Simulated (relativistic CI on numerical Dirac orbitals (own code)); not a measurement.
**Inner-shell lines of Og LXXXVI**

These numbers are calculated, not measured: Dirac-Coulomb-Breit CI, separate exchange-only KLI orbitals for each configuration, model QED, unscaled Slater integrals (own radial code, finite nucleus).

Configuration list (outside the closed core [Ne] 3s2 3d10): 3p6 4s2 4p3, 3p5 4s2 4p3 4d, 3p5 4s2 4p3 5s, 3p5 4s2 4p3 5d, 3p6 4s 4p4, 3p5 4s 4p4 5s. Levels of other configurations are missing.

The table holds the strongest lines. The upper levels have an inner-shell vacancy. Auger decay, open to those above the ionisation limit, is not computed, and radiative decays to configurations outside the model are missing too. Absolute energies can be off by a few tenths of a per cent, so close lines can change order. LS names give the leading component, which can be well under half, for lower levels too. Brackets number the levels in order of energy.

```
   λ (Å)                        Upper                    Lower   A (s⁻¹)  gA (s⁻¹)
 1.65086   3p5 4s2 4p3 4d 2D_5/2 [28]  3p6 4s2 4p3 2P°_3/2 [1]  4.04e+14  2.43e+15
 1.64983   3p5 4s2 4p3 4d 2D_5/2 [86]  3p6 4s2 4p3 2D°_5/2 [3]  2.24e+14  1.35e+15
   1.649   3p5 4s2 4p3 4d 2P_3/2 [81]  3p6 4s2 4p3 4S°_3/2 [2]  2.57e+14  1.03e+15
 1.64892   3p5 4s2 4p3 4d 2D_3/2 [30]  3p6 4s2 4p3 2P°_3/2 [1]  3.39e+14  1.36e+15
  1.6484   3p5 4s2 4p3 4d 4P_5/2 [83]  3p6 4s2 4p3 4S°_3/2 [2]  9.01e+14  5.41e+15
 1.64808   3p5 4s2 4p3 4d 2F_7/2 [89]  3p6 4s2 4p3 2D°_5/2 [3]  9.50e+14  7.60e+15
 1.64803   3p5 4s2 4p3 4d 2P_3/2 [90]  3p6 4s2 4p3 2D°_5/2 [3]  2.24e+14  8.97e+14
 1.64793   3p5 4s2 4p3 4d 2D_5/2 [32]  3p6 4s2 4p3 2P°_3/2 [1]  5.80e+14  3.48e+15
 1.64783   3p5 4s2 4p3 4d 2P_1/2 [33]  3p6 4s2 4p3 2P°_3/2 [1]  6.51e+14  1.30e+15
 1.64761   3p5 4s2 4p3 4d 2P_1/2 [96]  3p6 4s2 4p3 2P°_1/2 [4]  4.93e+14  9.87e+14
 1.64661  3p5 4s2 4p3 4d 2D_3/2 [100]  3p6 4s2 4p3 2P°_1/2 [4]  6.14e+14  2.46e+15
 1.64564  3p5 4s2 4p3 4d 2D_5/2 [154]  3p6 4s2 4p3 2P°_3/2 [8]  9.08e+14  5.45e+15
  1.6451  3p5 4s2 4p3 4d 2P_1/2 [105]  3p6 4s2 4p3 2P°_1/2 [4]  4.87e+14  9.74e+14
 1.64491   3p5 4s2 4p3 4d 2D_5/2 [93]  3p6 4s2 4p3 2D°_5/2 [3]  5.79e+14  3.47e+15
 1.64482   3p5 4s2 4p3 4d 2P_3/2 [35]  3p6 4s2 4p3 2P°_3/2 [1]  6.86e+14  2.74e+15
 1.64418   3p5 4s2 4p3 4d 4P_3/2 [92]  3p6 4s2 4p3 4S°_3/2 [2]  5.22e+14  2.09e+15
 1.64415  3p5 4s2 4p3 4d 2P_3/2 [108]  3p6 4s2 4p3 2P°_1/2 [4]  2.47e+14  9.89e+14
 1.64378  3p5 4s2 4p3 4d 2P_3/2 [159]  3p6 4s2 4p3 2P°_3/2 [8]  9.14e+14  3.65e+15
  1.6434  3p5 4s2 4p3 4d 2D_3/2 [100]  3p6 4s2 4p3 2D°_5/2 [3]  3.11e+14  1.25e+15
 1.64095  3p5 4s2 4p3 4d 2P_3/2 [108]  3p6 4s2 4p3 2D°_5/2 [3]  2.82e+14  1.13e+15
 1.21845  3p5 4s2 4p3 5d 2D_5/2 [166]  3p6 4s2 4p3 2P°_3/2 [1]  4.30e+14  2.58e+15
 1.21841  3p5 4s2 4p3 5d 2P_3/2 [167]  3p6 4s2 4p3 2P°_3/2 [1]  5.42e+14  2.17e+15
 1.21813  3p5 4s2 4p3 5d 2P_1/2 [168]  3p6 4s2 4p3 2P°_3/2 [1]  5.80e+14  1.16e+15
 1.21682  3p5 4s2 4p3 5d 2F_7/2 [284]  3p6 4s2 4p3 2D°_5/2 [3]  2.76e+14  2.21e+15
 1.21679  3p5 4s2 4p3 5d 4P_5/2 [270]  3p6 4s2 4p3 4S°_3/2 [2]  3.68e+14  2.21e+15
 1.21667  3p5 4s2 4p3 5d 4P_3/2 [273]  3p6 4s2 4p3 4S°_3/2 [2]  3.21e+14  1.28e+15
 1.21665  3p5 4s2 4p3 5d 2P_3/2 [285]  3p6 4s2 4p3 2D°_5/2 [3]  3.41e+14  1.36e+15
 1.21661  3p5 4s2 4p3 5d 2D_5/2 [286]  3p6 4s2 4p3 2D°_5/2 [3]  4.32e+14  2.59e+15
 1.21652  3p5 4s2 4p3 5d 2P_3/2 [290]  3p6 4s2 4p3 2D°_5/2 [3]  2.11e+14  8.44e+14
 1.21638  3p5 4s2 4p3 5d 2D_3/2 [294]  3p6 4s2 4p3 2P°_1/2 [4]  3.71e+14  1.48e+15
 1.21619  3p5 4s2 4p3 5d 2P_1/2 [295]  3p6 4s2 4p3 2P°_1/2 [4]  4.91e+14  9.82e+14
 1.21259  3p5 4s2 4p3 5d 2F_7/2 [305]  3p6 4s2 4p3 2D°_5/2 [3]  1.42e+14  1.13e+15
 1.12391  3p5 4s2 4p3 4d 2D_5/2 [222]  3p6 4s2 4p3 2P°_3/2 [1]  2.26e+14  1.35e+15
  1.1235  3p5 4s2 4p3 4d 2F_7/2 [351]  3p6 4s2 4p3 2D°_5/2 [3]  2.11e+14  1.69e+15
0.897725  3p5 4s2 4p3 5d 2D_5/2 [431]  3p6 4s2 4p3 2P°_3/2 [1]  1.79e+14  1.08e+15
```

Time and hardware: the calculation behind this took 1.1 s of wall time on one thread (processor not recorded).
